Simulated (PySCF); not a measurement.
Unrelated species, one level of theory. Method used: PySCF 2.14.0, density-fitted response routines, TDDFT wB97X-D/def2-SVPD, vertical, gas phase, core orbitals frozen in the response. Geometries: PBE0-D3(BJ)/def2-SVP; one conformer of each isolated species. Triplets are in the Tamm–Dancoff approximation.

Question: Rank by computed LUMO energy, highest first.
A. `C=C1C=C1CCC`
B. `C1[C@@H]2C[C@H](C1)C=C2`
C. `c1c(O)ccc(CF)c1`
D. `C1=CC(=O)CC1=O`
E. `O(c1c(F)cccc1)C`
F. `C=CC(=C)/C=C\C`
G. `C=C(C[SiH3])B(O)O`
H. `CS[SiH2]N(C)C`

Answer: B (2.13 eV), H (1.86 eV), A (1.70 eV), E (1.41 eV), C (1.24 eV), G (1.04 eV), F (0.76 eV), D (-1.13 eV).

```tsv
SMILES	LUMO (eV)	T1 (eV)	HOMO (eV)	gap (eV)	S1 (eV)	S1 mainly
C1=C[C@H]2CC[C@@H]1C2	2.13	4.17	-8.67	10.80	6.62	H→L (96%)
CS[SiH2]N(C)C	1.86	5.38	-8.28	10.14	5.70	H-1→L (58%)
C=C1C=C1CCC	1.70	3.67	-7.52	9.22	4.75	H→L (98%)
COc1ccccc1F	1.41	4.10	-8.32	9.73	5.22	H→L (76%)
Oc1ccc(CF)cc1	1.24	–	-8.28	9.52	5.08	H→L (81%)
C=C(C[SiH3])B(O)O	1.04	3.94	-9.17	10.21	6.20	H→L (96%)
C=CC(=C)/C=C\C	0.76	3.16	-8.34	9.11	5.42	H→L (78%)
O=C1C=CC(=O)C1	-1.13	2.84	-9.54	8.42	3.25	H→L (94%)
```

H and L stand for HOMO and LUMO; a dash means that no computed state gives the value.

- `C1=C[C@H]2CC[C@@H]1C2`: Löwdin shares by element: HOMO carbon 76% or more (atoms not listed hold the other 24%); LUMO carbon 59% or more, hydrogen 11% or more (atoms not listed hold the other 29%).
- `CS[SiH2]N(C)C`: Löwdin shares by element: HOMO nitrogen 49%, carbon 8% or more, silicon 8%, sulfur 8% (atoms not listed hold the other 27%); LUMO sulfur 37%, silicon 20%, carbon 9% or more, hydrogen 7% or more (atoms not listed hold the other 27%).
- `C=C1C=C1CCC`: Löwdin shares by element: HOMO carbon 88% or more; LUMO carbon 77% or more, hydrogen 8% or more.
- `COc1ccccc1F`: Löwdin shares by element: HOMO carbon 46% or more, oxygen 19% (atoms not listed hold the other 35%); LUMO carbon 70% or more (atoms not listed hold the other 31%).
- `Oc1ccc(CF)cc1`: Löwdin shares by element: HOMO carbon 47% or more, oxygen 17% (atoms not listed hold the other 36%); LUMO carbon 71% or more (atoms not listed hold the other 29%).
- `C=C(C[SiH3])B(O)O`: Löwdin shares by element: HOMO carbon 73%, silicon 8% (atoms not listed hold the other 18%); LUMO carbon 56% or more, boron 13%, oxygen 6% or more (atoms not listed hold the other 25%).
- `C=CC(=C)/C=C\C`: Löwdin shares by element: HOMO carbon 73% or more (atoms not listed hold the other 27%); LUMO carbon 74% or more (atoms not listed hold the other 26%).
- `O=C1C=CC(=O)C1`: Löwdin shares by element: HOMO oxygen 62%, carbon 20% or more (atoms not listed hold the other 18%); LUMO carbon 41% or more, oxygen 28% (atoms not listed hold the other 31%).

Time and hardware: 8 timed runs behind this (TDDFT wB97X-D/def2-SVPD; inputs of 11 to 17 atoms) needed 64 s to 3.5 min of wall time each (median 2.2 min), on one thread of Arm Neoverse N1 (where recorded). Some hosts were shared, so the times are rough.
